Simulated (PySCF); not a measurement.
The numbers are results of B3LYP-D3(BJ)/def2-TZVP // BP86-D3(BJ)/def2-SVP in PySCF, not measurements. Isolated molecules, 0 K electronic values unless said otherwise. One relaxed conformer stands for a flexible species; it need not be the lowest. B3LYP has the VWN-RPA correlation part, as in Gaussian. 

Reference species: [Mo(CH3)6] (neutral, multiplicity 1).

```json
{
 "LUMO": "-2.37 eV",
 "HOMO–LUMO gap": "4.44 eV",
 "charge on the central atom (Mulliken)": "1.05 e"
}
```

After one change: the LUMO falls by 0.36 eV; the HOMO–LUMO gap decreases by 0.66 eV; the charge on the central atom (Mulliken) rises by 0.41 e.

Q: What was changed between the two runs? The new species is one of these.
A. [Mo(NH2)4(CH3)2]
B. [Mo(NH2)2(CH3)4]
C. [Mo(NH2)6]
D. [Mo(NH2)5(CH3)]

A: B, [Mo(NH2)2(CH3)4]
